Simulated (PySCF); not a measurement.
**`S=C(CS)CC1CC1`, C$_{6}$H$_{10}$S$_{2}$**

Molfile (atoms numbered from 1):
```
C6H10S2
     RDKit          3D

 18 18  0  0  0  0  0  0  0  0999 V2000
    0.8538   -2.0142   -2.0880 S   0  0  0  0  0  0  0  0  0  0  0  0
    0.8384   -0.9999   -0.8174 C   0  0  0  0  0  0  0  0  0  0  0  0
    1.4096   -1.4232    0.4870 C   0  0  0  0  0  0  0  0  0  0  0  0
    2.9050   -0.4260    0.8772 S   0  0  0  0  0  0  0  0  0  0  0  0
    0.2375    0.3642   -0.8956 C   0  0  0  0  0  0  0  0  0  0  0  0
   -1.1846    0.3249   -0.3571 C   0  0  0  0  0  0  0  0  0  0  0  0
   -1.4562    0.6004    1.0895 C   0  0  0  0  0  0  0  0  0  0  0  0
   -1.8492    1.6048    0.0481 C   0  0  0  0  0  0  0  0  0  0  0  0
    1.6888   -2.4761    0.4870 H   0  0  0  0  0  0  0  0  0  0  0  0
    0.7232   -1.2141    1.3090 H   0  0  0  0  0  0  0  0  0  0  0  0
    3.6107   -0.8119   -0.1837 H   0  0  0  0  0  0  0  0  0  0  0  0
    0.2162    0.6929   -1.9368 H   0  0  0  0  0  0  0  0  0  0  0  0
    0.8268    1.0696   -0.3054 H   0  0  0  0  0  0  0  0  0  0  0  0
   -1.8010   -0.4203   -0.8456 H   0  0  0  0  0  0  0  0  0  0  0  0
   -0.6238    0.8469    1.7320 H   0  0  0  0  0  0  0  0  0  0  0  0
   -2.2336    0.0388    1.5850 H   0  0  0  0  0  0  0  0  0  0  0  0
   -1.2745    2.5157   -0.0180 H   0  0  0  0  0  0  0  0  0  0  0  0
   -2.8959    1.7339   -0.1787 H   0  0  0  0  0  0  0  0  0  0  0  0
  1  2  2  0
  2  3  1  0
  3  4  1  0
  2  5  1  0
  5  6  1  0
  6  7  1  0
  7  8  1  0
  8  6  1  0
  3  9  1  0
  3 10  1  0
  4 11  1  0
  5 12  1  0
  5 13  1  0
  6 14  1  0
  7 15  1  0
  7 16  1  0
  8 17  1  0
  8 18  1  0
M  END
```

Level of theory: PySCF, GIAO CAM-B3LYP/pcSseg-1 magnetisability, rotational g tensor and spin-rotation constants, non-relativistic, gas phase. Geometry: GFN2-xTB.

What are the magnetisability and the molar susceptibility?

Isotropic -1579 × 10⁻³⁰ J/T², or -95.1 × 10⁻⁶ cm³/mol; principal values -1950, -1473, -1312 × 10⁻³⁰ J/T², anisotropy 574 × 10⁻³⁰ J/T² (root of half the summed squared differences of the principal values). The susceptibility is in cgs units.

Split it along the inertial axes a, b, c into diamagnetic and paramagnetic parts about the centre of mass, with the quadrupole moment.


| axis | χ (10⁻⁶ cm³/mol) | diamagnetic (10⁻⁶ cm³/mol) | paramagnetic (10⁻⁶ cm³/mol) | summed x² of all electrons (Å²) | quadrupole Θ (D Å) |
| --- | --- | --- | --- | --- | --- |
| a | -98.3 | -836.2 | 737.9 | 274.8 | +5.25 |
| b | -85.2 | -1342.1 | 1256.9 | 155.5 | -9.44 |
| c | -101.7 | -1825.5 | 1723.8 | 41.6 | +4.20 |

Anisotropies 2χaa − χbb − χcc = -9.7 and 2χbb − χaa − χcc = +29.6 × 10⁻⁶ cm³/mol. Θ is traceless in Buckingham's convention.

And the rotational g tensor?


```
axis  rotational constant (GHz)        g  nuclear part  electronic part
   a                     1.6144  -0.0164        0.5432          -0.5596
   b                     0.9909  -0.0122        0.5729          -0.5851
   c                     0.6841  -0.0057        0.5483          -0.5540
```
Asymmetric top; isotopes 12C, 1H, 32S; no vibrational averaging.

Time and hardware: the PySCF run behind this (18 atoms in its input) took 3.3 min of wall time on one thread of Intel Xeon at 2.5 GHz, with a peak memory of 1.1 GiB. The host was shared with other jobs.
